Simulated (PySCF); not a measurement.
Trends in electronic spectra. Method: TDDFT PBE0/def2-SVPD, vertical, gas phase, core orbitals frozen in the response (PySCF 2.14.0, density-fitted response routines). Geometries: PBE0-D3(BJ)/def2-SVP; one conformer of each isolated species. Triplets are in the Tamm–Dancoff approximation. Atoms past krypton carry core potentials; spin–orbit coupling is left out.

Question: Rank by computed LUMO energy, lowest first.
A. `FC(F)(F)c1ccccn1`
B. `C=[CH][Ge@@H]([Br])[S]C`
C. `[O+]#[C-]->[Ru+]1234([PH2])(<-[C-]#[O+])<-[cH]5[cH]->1[cH]->2[cH-]->3[cH]->45`
D. `[CH3][Zn][Br]`

Answer: A (-1.54 eV), B (-1.22 eV), C (-0.96 eV), D (-0.70 eV).

| SMILES | LUMO (eV) | f (S1) | HOMO (eV) | T1 (eV) | first f ≥ 0.01 (nm) | S1 mainly |
| --- | --- | --- | --- | --- | --- | --- |
| FC(F)(F)c1ccccn1 | -1.54 | 0.003 | -8.09 | 4.13 | 221 | H→L (99%) |
| C=[CH][Ge@@H]([Br])[S]C | -1.22 | 0.011 | -7.07 | 4.18 | 261 | H→L (92%) |
| [O+]#[C-]->[Ru+]1234([PH2])(<-[C-]#[O+])<-[cH]5[cH]->1[cH]->2[cH-]->3[cH]->45 | -0.96 | 0.033 | -6.30 | 3.33 | 308 | H→L+1 (37%) |
| [CH3][Zn][Br] | -0.70 | 0.035 | -8.22 | 5.77 | 199 | H-1/H→L (98%) |

H and L stand for HOMO and LUMO. A slash joins orbitals within 0.01 eV of each other, whose weights are summed (≥ marks a lower bound).

- `FC(F)(F)c1ccccn1`: Löwdin shares by element: HOMO nitrogen 58%, carbon 25% or more (atoms not listed hold the other 17%); LUMO carbon 54% or more, nitrogen 22% (atoms not listed hold the other 25%).
- `C=[CH][Ge@@H]([Br])[S]C`: Löwdin shares by element: HOMO sulfur 71%, carbon 11% or more, germanium 8%; LUMO carbon 48% or more, bromine 16%, germanium 15% (atoms not listed hold the other 20%).
- `[O+]#[C-]->[Ru+]1234([PH2])(<-[C-]#[O+])<-[cH]5[cH]->1[cH]->2[cH-]->3[cH]->45`: for S1 the Löwdin share of ruthenium is 16% in HOMO and 38% in LUMO+1.
- `[CH3][Zn][Br]`: for S1 the Löwdin share of zinc is 5% in HOMO-1 and 46% in LUMO.

Run times: 4 timed runs behind this (TDDFT PBE0/def2-SVPD; inputs of 6 to 18 atoms) needed 11 s to 6.7 min of wall time each, on one thread of Arm Neoverse V2 or Intel Xeon at 2.5 GHz (where recorded). Some hosts were shared, so the times are rough.
